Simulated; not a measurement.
Values are calculated unless marked as measured or tabulated.
Mean radius of the outermost occupied orbital (bohr) across the periodic table, ions of charge +4 in their NIST ground configurations, period by period with the f blocks last; some elements are not shown. Code: a radial shooting solver on a logarithmic mesh with Libxc functionals. Model: scalar-relativistic Kohn-Sham, PBEsol, spin-unpolarised, spherical densities, finite nucleus; Fermi nuclear charge, rms radius of each element as measured or else 0.836 A^(1/3) + 0.57 fm.

C 0.268(1s)  N 1.06(2s)  O 0.932(2s)  F 0.840(2s)  Ne 0.765(2s)
Mg 0.650(2s)  Al 0.604(2s)  Si 0.565(2s)  P 1.60(3s)  S 1.47(3s)  Cl 1.44(3p)  Ar 1.34(3p)
K 1.24(3p)  Ca 1.16(3p)  Sc 1.09(3p)  Ti 1.03(3p)  V 1.08(3d)  Cr 1.02(3d)  Mn 0.967(3d)  Fe 0.920(3d)  Co 0.877(3d)  Ni 0.839(3d)  Cu 0.804(3d)  Zn 0.773(3d)  Ga 0.743(3d)  Ge 0.716(3d)  As 1.67(4s)  Se 1.59(4s)  Br 1.69(4p)  Kr 1.60(4p)
Rb 1.51(4p)  Sr 1.44(4p)  Zr 1.31(4p)  Nb 1.60(4d)  Mo 1.52(4d)  Tc 1.44(4d)  Ru 1.37(4d)  Rh 1.31(4d)  Pd 1.25(4d)  Ag 1.20(4d)  Cd 1.15(4d)  In 1.11(4d)  Sn 1.07(4d)  Sb 1.94(5s)  Te 1.86(5s)  I 2.03(5p)  Xe 1.94(5p)
Cs 1.85(5p)  Ba 1.77(5p)  Lu 1.32(5p)  Hf 1.30(5p)  Ta 1.73(5d)  W 1.66(5d)  Re 1.59(5d)  Os 1.53(5d)  Ir 1.48(5d)  Pt 1.43(5d)  Au 1.38(5d)  Hg 1.34(5d)  Tl 1.30(5d)  Pb 1.26(5d)  Bi 1.95(6s)  Po 1.88(6s)  At 2.17(6p)  Rn 2.08(6p)
Fr 2.01(6p)  Ra 1.93(6p)  Lr 1.44(6p)  Rf 1.42(6p)  Db 1.95(6d)  Sg 1.88(6d)  Bh 1.81(6d)  Hs 1.75(6d)
La 1.70(5p)  Ce 1.64(5p)  Pr 1.61(5p)  Nd 1.58(5p)  Pm 1.55(5p)  Sm 1.52(5p)  Eu 1.49(5p)  Gd 1.47(5p)  Tb 1.45(5p)  Dy 1.42(5p)  Ho 1.40(5p)  Er 1.38(5p)  Tm 1.36(5p)  Yb 1.34(5p)
Ac 1.87(6p)  Th 1.81(6p)  Pa 1.76(6p)  U 1.73(6p)  Np 1.69(6p)  Pu 1.66(6p)  Am 1.63(6p)  Cm 1.60(6p)  Bk 1.58(6p)  Cf 1.55(6p)  Es 1.53(6p)  Fm 1.50(6p)  Md 1.48(6p)  No 1.46(6p)

Timing: 101 timed runs behind this needed 0.04 to 4.7 s of wall time each (median 0.15 s), on one thread (processor not recorded).
